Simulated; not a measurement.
Another site gives an ion 0.76 eV lower (`CO[C-]=O`) at the level frozen-core CCSD(T)/aug-cc-pVTZ // r2SCAN-D4/def2-TZVPD.

Cartesian coordinates (Å):
```xyz
7

C     -1.2740    -0.1541    -0.3060
O      0.0699    -0.7081    -0.0005
C      1.1342     0.0415    -0.0297
O      1.2063     1.2587    -0.1835
H     -1.9102    -0.7318     0.3856
H     -1.2613     0.8895     0.0442
H      2.0353    -0.5957     0.0899
```
Charge 0, spin multiplicity 2.

Method: frozen-core CCSD(T)/aug-cc-pVTZ // r2SCAN-D4/def2-TZVPD run with an electronic-structure code. The geometry is that of the parent before the electron was removed.

The HF energy comes out as -227.22076 Ha. The MP2 correlation energy comes out as -0.77946 Ha.

Task: Estimate the CCSD correlation energy, the (T) correction, the total energy and the T1 diagnostic.

Result: 
| Quantity | Result |
|---|---|
| CCSD correlation energy | -0.79385 Ha |
| (T) correction | -0.03589 Ha |
| CCSD(T) total energy | -228.05050 Ha |
| T1 diagnostic | 0.020 |
